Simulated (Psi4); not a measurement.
C6H16N2, charge -1, doublet, at the geometry of the source list (a state made from the parent by changing its charge; the spin is typed, not shown lowest) (a gas-phase anion, which may not be bound at this level); HF/STO-3G (Psi4 1.11).

A correct input:

Input for Psi4:
```
memory 2 GB

molecule mol {
-1 2
  C     2.412400   -1.094600    0.977500
  N     1.349800   -0.273000    0.441000
  C     1.867600    0.933700   -0.167300
  C     0.517000   -1.040200   -0.465100
  C    -0.680000   -0.258300   -1.018100
  N    -1.306500    0.617900   -0.047100
  C    -1.761900   -0.091700    1.129200
  C    -2.377300    1.374500   -0.657800
  H     2.981000   -0.512400    1.701300
  H     1.982000   -1.956000    1.488400
  H     3.104700   -1.462300    0.201100
  H     1.034900    1.591900   -0.399300
  H     2.444900    0.732100   -1.085200
  H     2.518300    1.437400    0.546300
  H     0.158200   -1.913500    0.087100
  H     1.096800   -1.414600   -1.332200
  H    -0.352300    0.367100   -1.853400
  H    -1.399600   -0.997500   -1.423000
  H    -0.898000   -0.501000    1.645300
  H    -2.261200    0.611800    1.794300
  H    -2.466600   -0.905100    0.887700
  H    -3.195900    0.735800   -1.031000
  H    -1.982700    1.949800   -1.495500
  H    -2.785800    2.068200    0.075700
}

set basis sto-3g
set reference uhf

energy('scf')
print_variables()
```

It converges to -340.69700 Eh.

Edit:
```diff
 -1 2
-  C     2.412400   -1.094600    0.977500
-  N     1.349800   -0.273000    0.441000
-  C     1.867600    0.933700   -0.167300
-  C     0.517000   -1.040200   -0.465100
-  C    -0.680000   -0.258300   -1.018100
-  N    -1.306500    0.617900   -0.047100
-  C    -1.761900   -0.091700    1.129200
-  C    -2.377300    1.374500   -0.657800
-  H     2.981000   -0.512400    1.701300
-  H     1.982000   -1.956000    1.488400
-  H     3.104700   -1.462300    0.201100
-  H     1.034900    1.591900   -0.399300
-  H     2.444900    0.732100   -1.085200
-  H     2.518300    1.437400    0.546300
-  H     0.158200   -1.913500    0.087100
-  H     1.096800   -1.414600   -1.332200
-  H    -0.352300    0.367100   -1.853400
-  H    -1.399600   -0.997500   -1.423000
-  H    -0.898000   -0.501000    1.645300
-  H    -2.261200    0.611800    1.794300
-  H    -2.466600   -0.905100    0.887700
-  H    -3.195900    0.735800   -1.031000
-  H    -1.982700    1.949800   -1.495500
-  H    -2.785800    2.068200    0.075700
+C     4.55877530   -2.06849422    1.84720729
+N     2.55075232   -0.51589523    0.83336922
+C     3.52925251    1.76443728   -0.31615118
+C     0.97698841   -1.96569311   -0.87891162
+C    -1.28501376   -0.48811626   -1.92393017
+N    -2.46892718    1.16766177   -0.08900610
+C    -3.32950846   -0.17328789    2.13387874
+C    -4.49244592    2.59742856   -1.24306184
+H     5.63327358   -0.96829567    3.21499106
+H     3.74543718   -3.69630430    2.81266836
+H     5.86703270   -2.76334651    0.38002392
+H     1.95567757    3.00825502   -0.75456764
+H     4.62019140    1.38346850   -2.05073079
+H     4.75889730    2.71629233    1.03235738
+H     0.29895467   -3.61599094    0.16459515
+H     2.07265161   -2.67320658   -2.51749314
+H    -0.66575051    0.69371846   -3.50241840
+H    -2.64486068   -1.88500181   -2.68908028
+H    -1.69697406   -0.94675279    3.10916639
+H    -4.27304871    1.15613444    3.39073559
+H    -4.66119846   -1.71039112    1.67750988
+H    -6.03937572    1.39046048   -1.94830763
+H    -3.74675999    3.68458800   -2.82608542
+H    -5.26439904    3.90833157    0.14305227
 }
```

Question: What does the program do after this edit?

Answer: Coordinates in bohr were typed where the program reads ångström. The run doesn't converge: `Could not converge SCF iterations in 100 iterations.`.

Edit:
```diff
 -1 2
-  C     2.412400   -1.094600    0.977500
-  N     1.349800   -0.273000    0.441000
-  C     1.867600    0.933700   -0.167300
-  C     0.517000   -1.040200   -0.465100
-  C    -0.680000   -0.258300   -1.018100
-  N    -1.306500    0.617900   -0.047100
-  C    -1.761900   -0.091700    1.129200
-  C    -2.377300    1.374500   -0.657800
-  H     2.981000   -0.512400    1.701300
-  H     1.982000   -1.956000    1.488400
-  H     3.104700   -1.462300    0.201100
-  H     1.034900    1.591900   -0.399300
-  H     2.444900    0.732100   -1.085200
-  H     2.518300    1.437400    0.546300
-  H     0.158200   -1.913500    0.087100
-  H     1.096800   -1.414600   -1.332200
-  H    -0.352300    0.367100   -1.853400
-  H    -1.399600   -0.997500   -1.423000
-  H    -0.898000   -0.501000    1.645300
-  H    -2.261200    0.611800    1.794300
-  H    -2.466600   -0.905100    0.887700
-  H    -3.195900    0.735800   -1.031000
-  H    -1.982700    1.949800   -1.495500
-  H    -2.785800    2.068200    0.075700
+C     2.41240000   -1.09460000    0.97750000
+N     1.34980000   -0.27300000
+C     1.86760000    0.93370000   -0.16730000
+C     0.51700000   -1.04020000   -0.46510000
+C    -0.68000000   -0.25830000   -1.01810000
+N    -1.30650000    0.61790000   -0.04710000
+C    -1.76190000   -0.09170000    1.12920000
+C    -2.37730000    1.37450000   -0.65780000
+H     2.98100000   -0.51240000    1.70130000
+H     1.98200000   -1.95600000    1.48840000
+H     3.10470000   -1.46230000    0.20110000
+H     1.03490000    1.59190000   -0.39930000
+H     2.44490000    0.73210000   -1.08520000
+H     2.51830000    1.43740000    0.54630000
+H     0.15820000   -1.91350000    0.08710000
+H     1.09680000   -1.41460000   -1.33220000
+H    -0.35230000    0.36710000   -1.85340000
+H    -1.39960000   -0.99750000   -1.42300000
+H    -0.89800000   -0.50100000    1.64530000
+H    -2.26120000    0.61180000    1.79430000
+H    -2.46660000   -0.90510000    0.88770000
+H    -3.19590000    0.73580000   -1.03100000
+H    -1.98270000    1.94980000   -1.49550000
+H    -2.78580000    2.06820000    0.07570000
 }
```

Question: What happens when this is run?

Answer: The z coordinate of atom 2 was lost. The program stops before any SCF cycle: `qcelemental.exceptions.MoleculeFormatError: Unprocessable Molecule remnants under [psi4, xyz, xyz+, psi4+]:`.

Edit:
```diff
 set reference uhf
+set docc [34, 1]
```

Question: What happens when this is run?

Answer: docc doesn't fit the electrons and irreps. The program stops before any SCF cycle: `Fatal Error: Input DOCC array has the wrong dimensions`.

Edit:
```diff
-}
```

Question: What does the program do after this edit?

Answer: The molecule block isn't closed. The program stops before any SCF cycle: `SyntaxError: '{' was never closed`.
